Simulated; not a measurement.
The germanium ion Ge4+, configuration [Ne] 3p6 3d10 4s2 (not the ground configuration).

Calculated with a radial shooting solver on a logarithmic mesh with Libxc functionals: non-relativistic Kohn-Sham, RPBE, spin-polarised, spherical densities, point nucleus.

Energy parts (Ry):
total: -4121.36124
kinetic: 4118.92612
electron-nucleus: -9721.51924
Hartree: 1633.22446
exchange-correlation: -151.99258

Orbitals (lengths in bohr, moments of r in powers of bohr; <r^-3> diverges for s and p1/2):
orbital  occ.  eigenvalue (Ry)  <r^-3>
1s          2        -800.3440       -
2s          2        -104.0425       -
2p          6        -93.28186   940.9
3s          0        -17.31147       -
3p          6        -13.70874   132.4
3d         10         -7.40757   16.18
4s          2         -4.27741       -
4p          0         -3.40847   16.70

The highest occupied level is 4s at -58.197 eV. The configuration is held as typed, so some empty levels lie below it. The electron density at the nucleus is 2.224e+04 e/bohr^3.

The run behind this took 0.18 s of wall time on one thread (processor not recorded).
